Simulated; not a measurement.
Species: Es XLVI. Configuration: [Kr] 4d10 4f8 (the NIST ground configuration).

Calculated with a radial shooting solver on a logarithmic mesh with Libxc functionals: scalar-relativistic Kohn-Sham, PBEsol, spin-polarised, spherical densities, finite nucleus; open shells are filled with parallel spins first (spin-orbit coupling, left out, can overturn this in heavy ions); Fermi nuclear charge, rms radius 5.85 fm (estimated from 0.836 A^(1/3) + 0.57 fm).

Energy parts (Ry):
| part | energy |
|---|---|
| total | -65115.0491 |
| kinetic | 79595.8019 |
| electron-nucleus | -159632.8831 |
| Hartree | 15832.1866 |
| exchange-correlation | -910.1545 |

Orbitals (lengths in bohr, moments of r in powers of bohr; <r^-3> diverges for s and p1/2; r(90%) holds 90 % of the orbital's charge):
orbital,occ.,eigenvalue (Ry),r(90%),<r^-3>,<r>
1s up,1,-10351.84,0.0228,-,0.01220
1s down,1,-10351.84,0.0228,-,0.01220
2s up,1,-2104.026,0.0802,-,0.05115
2s down,1,-2103.991,0.0802,-,0.05115
2p up,3,-1726.281,0.0799,65350,0.04872
2p down,3,-1726.247,0.0799,65350,0.04871
3s up,1,-644.1077,0.194,-,0.1318
3s down,1,-643.3749,0.194,-,0.1317
3p up,3,-540.6913,0.206,16460,0.1376
3p down,3,-539.8934,0.206,16500,0.1374
3d up,5,-461.3855,0.194,1702,0.1255
3d down,5,-460.7572,0.193,1707,0.1254
4s up,1,-261.9693,0.392,-,0.2756
4s down,1,-260.9314,0.393,-,0.2759
4p up,3,-226.6267,0.424,4962,0.2961
4p down,3,-225.6796,0.425,4936,0.2965
4d up,5,-195.7268,0.438,492.7,0.2997
4d down,5,-194.7854,0.439,489.5,0.3003
4f up,7,-166.2754,0.420,119.5,0.2800
4f down,1,-165.1539,0.421,119.1,0.2808

The highest occupied level is 4f down at -2247.0 eV. The density falls to 0.001 e/bohr^3 at r = 0.91 bohr. The spin density at the nucleus is -197.1 e/bohr^3 (1s 0.3, 2s -50.2, 3s -394.9, 4s 247.6).

Cost: the calculation behind this needed 0.2 s of wall time on one thread (processor not recorded).
